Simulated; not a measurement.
The gradient vanishes at this geometry of [SnH2F]−.

```xyz
4

Sn    -0.5899     0.0000    -0.0482
F     -0.3135     0.0000     2.1660
H     -0.3169     0.0000    -2.0750
H      1.2205     0.0000    -0.0427
```
Charge -1, spin multiplicity 1.

Q: Is this stationary point a minimum or a saddle point for PBE-D3(BJ)/def2-TZVPD with def2 ECPs, restricted as run? Give the evidence from the Hessian.

A: First-order saddle, 638i cm⁻¹. Modes (cm⁻¹): 638i, 282, 358, 777, 1016, 1551. The lowest imaginary mode moves mainly H3. Stepping along it and relaxing lowers the energy by 36.0 kcal/mol: the planar T shape folds, the long Sn1–H3 bond shortens, and the centre becomes pyramidal, angles summing to 280° (that point against this one: H–Sn 1.83 against 1.81/2.05 Å; F–Sn 2.07 against 2.23 Å; sorted bond angles differing by up to 70°), and the point group is then Cs (minimum). The finite-difference Hessian keeps the D3 coordination weights fixed.
